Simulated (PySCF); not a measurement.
CH4NO, charge +1. Atoms are numbered in the order given.

```xyz
7

N     -0.1881     1.1106     0.0000
C      0.4321    -0.0264     0.0000
O     -0.1072    -1.1908     0.0000
H     -1.1990     1.1974     0.0000
H      0.3447     1.9728     0.0000
H      1.5177    -0.0370     0.0000
H     -1.0815    -1.2226     0.0000
```
Charge +1, spin multiplicity 1.

Coordinates come from a B3LYP-D3(BJ)/def2-TZVP optimisation. The isomer is the one that the SMILES or the coordinates give; other isomers of the formula were not compared. One conformer was computed; it need not be the lowest.

Calculation: PBE0/def2-TZVPD (PySCF).

Mulliken values depend strongly on the basis, most of all with diffuse functions as here. ESP charges are fitted to the potential on shells at 1.4 to 2.0 van der Waals radii. Atomic charges (e):

```csv
atom,meta-Löwdin,ESP fit,Mulliken,IAO
N1,___,-0.67,-0.13,-0.38
C2,0.37,0.46,0.31,0.36
O3,___,-0.37,-0.28,-0.34
H4,0.30,0.45,0.22,0.34
H5,0.32,0.45,0.24,0.36
H6,0.20,0.21,0.28,0.24
H7,___,0.48,0.35,0.42
```

**Question.** Some entries are withheld; supply them. (An estimate is asked for; the answer gives what the named calculation found.)

**Answer.** 
- N1, meta-Löwdin: -0.28
- O3, meta-Löwdin: -0.31
- H7, meta-Löwdin: 0.40
